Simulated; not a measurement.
Exchange energies: the exact (Fock) value of the Kohn-Sham orbitals and density-functional approximations, as 100 (|E| - |E exact|)/|E exact|, negative where the magnitude is too small. Species: Bk4+ [Rn] 5f7; Cd+ [Kr] 4d10 5s1; Cd2+ [Kr] 4d10. All-electron calculation, non-relativistic Kohn-Sham, PBE, spin-polarised, spherical densities, point nucleus. Program: a radial shooting solver on a logarithmic mesh with Libxc functionals. Every spin shell is full or empty, so the densities are truly spherical. Functionals are evaluated on that one density, not self-consistently.

| functional | Bk4+ | Cd+ | Cd2+ |
|---|---|---|---|
| exact (hartree) | -469.253 | -148.651 | -148.488 |
| LDA | -3.51 | -4.92 | -4.95 |
| B88 | +0.04 | +0.04 | +0.01 |
| PW86 | -0.47 | -0.16 | -0.19 |
| OPTX | +2.10 | +1.21 | +1.19 |
| SOGGA | -1.68 | -2.30 | -2.33 |
| B86b | -0.03 | +0.01 | -0.02 |
| EV93 | -0.57 | -0.25 | -0.27 |
| SCAN | -0.01 | +0.19 | +0.17 |
| r2SCAN | -0.24 | -0.08 | -0.10 |
| TASK | -1.69 | -2.25 | -2.25 |
| MVS | +0.03 | +0.08 | +0.08 |

Run times: 3 timed runs behind this took 0.29 to 0.47 s of wall time each, on one thread (processor not recorded).
